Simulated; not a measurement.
Molecular dynamics of CH$_{7}$O$_{3}$Si

The input (input.yaml):

```yaml
crystal:
  periodic: [false, false, false]
  atoms:
    - { symbol: Si, position_ang: [-0.114332, -0.190546, 0.156665] }
    - { symbol: H, position_ang: [-0.027768, -0.092722, 1.807048] }
    - { symbol: O, position_ang: [1.318022, 0.059461, -0.617036] }
    - { symbol: H, position_ang: [1.777487, -0.714389, -0.933383] }
    - { symbol: O, position_ang: [-1.13968, 1.023688, -0.264961] }
    - { symbol: H, position_ang: [-1.088409, 1.350201, -1.161275] }
    - { symbol: O, position_ang: [-0.607999, -1.676771, -0.378868] }
    - { symbol: H, position_ang: [-1.40961, -2.050043, -0.023399] }
    - { symbol: C, position_ang: [0.040327, 0.130543, 3.259825] }
    - { symbol: H, position_ang: [-0.186984, -0.844603, 3.685117] }
    - { symbol: H, position_ang: [1.063285, 0.465264, 3.415516] }
    - { symbol: H, position_ang: [-0.717038, 0.891315, 3.433048] }
magnetization:
  spin_polarized: true
  initial_magnetization: 1
basis:
  gaussian: { orbitals: def2-SVP }
hamiltonian:
  xc: { name: BHLYP }
  dispersion: d4
md:
  timestep: 0.5
  n_steps: 200
  ensemble: nve
  temperature: 100.0
  initial_velocities: maxwell_boltzmann
  seed: 11059
```

Launched with:

```bash
$ dft run input.yaml --threads 4 --pin off --max-ram 5120MiB --backend cpu --events-out ev --progress --plain --runs-dir out
```

It starts at the highest image of a converged band. Of that band: The profile has 2 maxima (images 5, 8) with wells between them (image 7): this band takes more than one step, which may be the mechanism or a detour left from its start path. A vibrational analysis at the climbing image gives one clearly imaginary mode, 1522i cm⁻¹: a first-order saddle point.

Output, in part (step lines, the closing report, with atoms numbered from 0):

```
md step     0: t =     0.00 fs  T =   100.0 K  F+E_penalty+E_count = -15159.40997360 eV  E_kin = 0.129260 eV  conserved = -15159.28071360 eV  (31 SCF iters)
md step     1: t =     0.50 fs  T =    97.7 K  F+E_penalty+E_count = -15159.40687384 eV  E_kin = 0.126255 eV  conserved = -15159.28061866 eV  (28 SCF iters)
md step     2: t =     1.00 fs  T =    91.8 K  F+E_penalty+E_count = -15159.39902569 eV  E_kin = 0.118629 eV  conserved = -15159.28039691 eV  (28 SCF iters)
md step     3: t =     1.50 fs  T =    84.9 K  F+E_penalty+E_count = -15159.38986593 eV  E_kin = 0.109700 eV  conserved = -15159.28016610 eV  (27 SCF iters)
md step     4: t =     2.00 fs  T =    79.7 K  F+E_penalty+E_count = -15159.38300067 eV  E_kin = 0.102968 eV  conserved = -15159.28003317 eV  (27 SCF iters)
md step     5: t =     2.50 fs  T =    77.7 K  F+E_penalty+E_count = -15159.38051493 eV  E_kin = 0.100461 eV  conserved = -15159.28005414 eV  (27 SCF iters)
md step     6: t =     3.00 fs  T =    78.8 K  F+E_penalty+E_count = -15159.38207767 eV  E_kin = 0.101860 eV  conserved = -15159.28021749 eV  (28 SCF iters)
md step     7: t =     3.50 fs  T =    81.0 K  F+E_penalty+E_count = -15159.38512974 eV  E_kin = 0.104683 eV  conserved = -15159.28044676 eV  (28 SCF iters)
[... lines left out ...]
Total energy: -15159.80700267 eV, -557.1126316618 hartree
Atom 0 at    -0.109306    -0.345370    -0.080537 Å, force     0.159198    -0.653790     0.399114 eV/Å
Atom 1 at     0.002216    -0.625127     1.401641 Å, force     0.054318     0.146581    -0.822545 eV/Å
Atom 2 at     1.275379     0.054077    -0.866642 Å, force     0.458726    -0.282083    -0.086685 eV/Å
Atom 3 at     1.795158    -0.613209    -1.331123 Å, force    -0.494141     0.385296     0.395722 eV/Å
Atom 4 at    -1.117005     0.925727    -0.205835 Å, force    -0.178731     0.549957    -0.386359 eV/Å
Atom 5 at    -1.085508     1.388488    -1.049704 Å, force    -0.073633    -0.156947     0.414396 eV/Å
Atom 6 at    -0.630288    -1.672607    -0.904487 Å, force    -0.751521    -0.790150     0.254922 eV/Å
Atom 7 at    -1.367104    -2.248784    -0.640142 Å, force     0.830087     0.805738    -0.143745 eV/Å
Atom 8 at     0.064319     0.594068     4.628446 Å, force     0.208819    -0.358142    -0.351300 eV/Å
Atom 9 at    -0.732071    -0.132634     4.752243 Å, force    -0.042805     0.092754     0.138222 eV/Å
Atom 10 at     1.063002     0.310118     4.955023 Å, force    -0.139620     0.136843     0.088767 eV/Å
Atom 11 at    -0.019953     1.290899     3.801574 Å, force    -0.030696     0.123944     0.099492 eV/Å
Dipole moment:    -0.042214    -0.356877    -0.245061 e Å
```

The steps, from the saved trajectory:

```csv
time (fs),T (K),potential energy less start (eV),conserved less start (meV/atom)
0,100,0.000,0.00
3,79,0.028,0.04
6,57,0.056,0.06
9,59,0.053,0.03
12,79,0.027,0.02
15,106,-0.008,0.04
18,116,-0.020,0.04
21,136,-0.046,0.01
24,184,-0.109,-0.01
27,168,-0.087,0.07
30,222,-0.158,0.02
33,233,-0.172,0.00
36,235,-0.174,0.02
39,243,-0.184,0.05
42,255,-0.200,0.04
45,324,-0.290,-0.03
48,310,-0.271,0.05
51,342,-0.313,0.03
54,336,-0.305,0.02
57,362,-0.338,0.01
60,388,-0.372,0.03
63,390,-0.374,0.05
66,416,-0.409,-0.01
69,365,-0.343,0.04
72,372,-0.351,0.05
75,373,-0.353,0.04
78,402,-0.391,0.00
81,418,-0.411,0.01
84,387,-0.371,0.07
87,427,-0.422,0.00
90,399,-0.386,0.02
93,411,-0.402,0.02
96,400,-0.387,0.05
99,402,-0.391,0.02
```

All steps were run. The conserved energy stayed within 0.076 meV per atom of its start (net change 0.045 meV per atom), so the integration is sound. The kinetic energy rose, since the run started high on the potential surface and went downhill. It ends in pieces (CH3 + H4O3Si), so much of that is their flight and rotation, not heat. A run of 0.1 ps of so small a system gives no equilibrium averages.

Between its relaxed ends the band would form H2–C9 and break Si1–H2. These pairs go: H2–C9 1.47 → 3.45 Å, Si1–H2 1.66 → 1.51 Å. In the last frame they stand as before the step (other bonds may differ from the relaxed reactants and products). It ends as CH3 + H4O3Si. Pairs count as bonded within 1.25 times the sum of covalent radii (0.12 Å more for H–H).

Last frame:

```xyz
12
Properties=species:S:1:pos:R:3
Si -0.109 -0.345 -0.081
H 0.002 -0.625 1.402
O 1.275 0.054 -0.867
H 1.795 -0.613 -1.331
O -1.117 0.926 -0.206
H -1.085 1.389 -1.050
O -0.630 -1.673 -0.904
H -1.367 -2.249 -0.640
C 0.064 0.594 4.628
H -0.732 -0.133 4.752
H 1.063 0.310 4.955
H -0.020 1.291 3.802
```

Run time: 3.1 min on 4 threads of AMD EPYC 9R45 96-Core Processor (Zen 5) (shared host), peak memory 0.34 GiB.
